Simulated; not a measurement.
Input (SVWN5/def2-TZVPD):

Input:
```yaml
crystal:
  periodic: [false, false, false]
  atoms:
    - {symbol: Rb, position_ang: [0.00000000, 0.00000000, 0.00000000]}
basis:
  gaussian:
    orbitals: def2-TZVPD
hamiltonian:
  xc: {name: SVWN5}
total_charge: 1
scf: {lower_state_search: full}
```

End of the output:

```
Functional definition: SVWN5
integrals: 0.01 GiB planned
218 factors; their error is unknown
mean field: 0.07 GiB planned
mean field evaluation 1: about -648.4081 eV, gradient 1.2e-1 eV
mean field evaluation 2: about -648.4081 eV, gradient 6.0e-2 eV
mean field evaluation 4: about -648.4077 eV, gradient 6.5e-4 eV
mean field evaluation 8: about -648.4077 eV, gradient 1.2e-1 eV
mean field evaluation 16: about -648.4077 eV, gradient 9.1e-5 eV
mean field evaluation 32: about -648.4077 eV, gradient 1.9e-5 eV
mean field -648.40772779 eV, -23.8285444898 hartree, gradient 1.2e-5 eV, S^2 0.000000; 3 other end points of the search recorded, 0 dependent functions left out
reference -648.40774974 eV, -23.8285452963 hartree; 4, 4 occupied and 29, 29 virtual orbitals, 218 factors
Total energy: -648.40774974 eV, -23.8285452963 hartree
```
